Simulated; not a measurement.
Results of a calculation; reference values are marked as such.
All-electron atom: Au in [Xe] 4f14 5d10 6s1.

Code: a radial shooting solver on a logarithmic mesh with Libxc functionals. Model: Dirac Kohn-Sham, PBEsol, spin-unpolarised, spherical densities, point nucleus.

Energy parts (hartree):
total: -19042.8134
kinetic: 21884.3311
electron-nucleus: -47980.3384
Hartree: 7413.3591
exchange-correlation: -360.1652

Orbitals (lengths in bohr, moments of r in powers of bohr; r(max) is where P^2 peaks; r(90%) holds 90 % of the orbital's charge):
orbital  occ.  eigenvalue (hartree)  r(90%)   r(max)       <r^4>
1s1/2       2             -2963.031  0.0308  0.01041   4.248e-07
2s1/2       2             -522.3784   0.110  0.06038  0.00006189
2p1/2       2             -500.8985  0.0967  0.04446  0.00003679
2p3/2       4             -433.4672   0.108  0.05184  0.00005701
3s1/2       2             -123.2736   0.270   0.1699    0.002252
3p1/2       2             -113.6269   0.262   0.1586    0.001965
3p3/2       4             -98.74821   0.283   0.1736    0.002713
3d3/2       4             -82.74808   0.256   0.1352    0.001800
3d5/2       6             -79.54992   0.263   0.1393    0.001983
4s1/2       2             -26.74233   0.584   0.3832     0.05067
4p1/2       2             -22.63164   0.595   0.3814     0.05413
4p3/2       4             -19.06010   0.644   0.4124     0.07417
4d3/2       4             -12.33953   0.675   0.4052     0.08881
4d5/2       6             -11.67451   0.691   0.4148     0.09773
5s1/2       2              -3.97538    1.33   0.8486       1.360
4f5/2       6              -3.05347   0.796   0.3731      0.1824
4f7/2       8              -2.91338   0.807   0.3777      0.1935
5p1/2       2              -2.64215    1.46   0.8968       1.966
5p3/2       4              -2.03408    1.61   0.9774       2.922
5d3/2       4              -0.28901    2.48    1.194       18.32
5d5/2       6              -0.23279    2.64    1.235       23.95
6s1/2       1              -0.21382    4.29    2.314       148.9

The highest occupied level is 6s1/2 at -5.818 eV. For comparison, the ionisation energy in NIST's Atomic Spectra Database is 9.226 eV (measured). In exact Kohn-Sham theory the highest level is minus the ionisation energy, but local and semilocal functionals leave it too shallow, through self-interaction and a potential that decays too fast; potentials with the right tail come closer. The density falls to 0.001 e/bohr^3 at r = 4.27 bohr.

Beside tabulated values, note that spin-unpolarised runs miss the spin-polarisation part of the exchange energy of open shells.

Run time: the calculation behind this took 0.17 s on one thread (processor not recorded).
